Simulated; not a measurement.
Computed with an electronic-structure code on PBE0-D4/def2-TZVP structures; ΔE is electronic, products minus reactants. CCSD(T)/CBS is the MP2 limit (def2-TZVPP, def2-QZVPP) plus CCSD(T) − MP2 in def2-TZVPP, frozen cores. This one scheme is used for every species. Elements past krypton have def2 core potentials. For In outer-core shells are correlated without core-valence functions, which leaves a few kJ/mol of doubt a bond. Each species was taken in one conformer, which may not be the lowest.

Consider the substitution at a C–C bond: `CCC(=O)O` + `[OH][InH][Cl]` → `CC[O][InH][Cl]` + `O=CO`.

`CCC(=O)O`:

```xyz
11

C     1.121   -0.180    0.947
C     0.450    0.108   -0.379
C    -1.047    0.032   -0.309
O    -1.696   -0.225    0.668
O    -1.613    0.290   -1.503
H     0.869   -1.180    1.304
H     0.799    0.529    1.711
H     2.205   -0.113    0.849
H     0.707    1.104   -0.756
H     0.775   -0.588   -1.159
H    -2.569    0.222   -1.374
```

`[OH][InH][Cl]`:

Z-matrix (Å, degrees):
```
In
O 1 1.968
Cl 1 2.333 2 109.8
H 1 1.688 2 126.8 3 -180.0
H 2 0.961 1 111.6 3 0.0
```

`CC[O][InH][Cl]`:

```xyz
11

C     0.809    0.288   -1.212
C    -0.013    0.992   -0.155
O     0.212    0.461    1.132
In   -0.654   -1.185    1.768
Cl   -2.239   -1.920    0.221
H     1.870    0.314   -0.952
H     0.680    0.765   -2.187
H     0.500   -0.757   -1.311
H     0.267    2.052   -0.113
H    -1.075    0.951   -0.429
H    -0.356   -1.960    3.239
```

`O=CO`:

Z-matrix (Å, degrees):
```
C
O 1 1.194
O 1 1.335 2 125.1
H 1 1.099 2 125.1 3 -180.0
H 3 0.969 1 107.3 2 0.0
```

```
         species  HF/CBS(def2) energy (Eh)
      `CCC(=O)O`                -266.97641
 `[OH][InH][Cl]`                -724.87047
`CC[O][InH][Cl]`                -802.95672
          `O=CO`                -188.86089
```

Question: Work out ΔE.

Answer: ΔE = (-802.95672) + (-188.86089) − (-266.97641) − (-724.87047) = 0.02927 Eh = +18.4 kcal/mol. CCSD(T)/CBS gives +18.2 kcal/mol.

Largest T1 diagnostic among the species: 0.016.

From BLYP to BHLYP (50 % exact exchange), in def2-TZVPP and without D4, ΔE moves by +2.3 kcal/mol. The D4 term adds −0.9 kcal/mol with B3LYP and −0.6 kcal/mol with PBE0; it sums over pairs of atoms, weighted by their polarisabilities, and B3LYP, whose exchange is more repulsive, gets the larger term. At CCSD(T), def2-SVP lies −3.0 kcal/mol from the extrapolated value and def2-TZVPP −0.6 kcal/mol.

B3LYP here is the variant with VWN-RPA as its local correlation; programs differ in this.

Wall times of runs on species here (5 to 11 atoms): PBE0-D4/def2-TZVPP single point (4 runs), 1.6 to 2.6 s each on 2 to 4 threads; CCSD(T)/def2-SVP single point (4 runs), 1.2 to 6 s each on 2 to 4 threads; PBE0-D4/def2-TZVP relaxation (4 runs), 11 to 30 s each on 2 to 4 threads; CCSD(T)/def2-TZVPP single point (4 runs), 11 s to 2.1 min each on 2 to 4 threads; PBE0-D4/def2-TZVP vibrational analysis (4 runs), 51 s to 2.2 min each on 2 to 4 threads; CCSD(T)/def2-QZVPP single point, 8 min on 2 threads. They ran on various AMD EPYC, Arm Neoverse and Intel Xeon processors (where recorded). Some hosts were shared with other jobs. The program was a development build.
